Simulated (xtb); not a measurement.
CH₃O, charge -1, singlet, at a GFN2-xTB geometry (a state made from the parent by changing its charge).

xtb was given this input:
```
$ xtb mol.xyz --gfn 2 --chrg -1 --hess --json

# file mol.xyz
5

C     -0.51390156     0.07626767     0.02223563
O      0.76449148    -0.11345749    -0.03307821
H     -1.00021609    -0.07494676     1.06091615
H     -0.87862308     1.13345583    -0.27366344
H     -1.15368332    -0.60845513    -0.65604075
```

What does this run give for the partial charges in atom order, harmonic frequencies (imaginary ones negative), total energy, HOMO-LUMO gap, zero-point energy?


- partial charges in atom order = C1 0.21, O2 -0.77, H3 -0.15, H4 -0.15, H5 -0.15
- harmonic frequencies (imaginary ones negative) = 1182, 1182, 1208, 1487, 1487, 1506, 2067, 2068, 2367 cm⁻¹
- total energy = -7.8717 Eh
- HOMO-LUMO gap = 10.73 eV
- zero-point energy = 20.8 kcal/mol
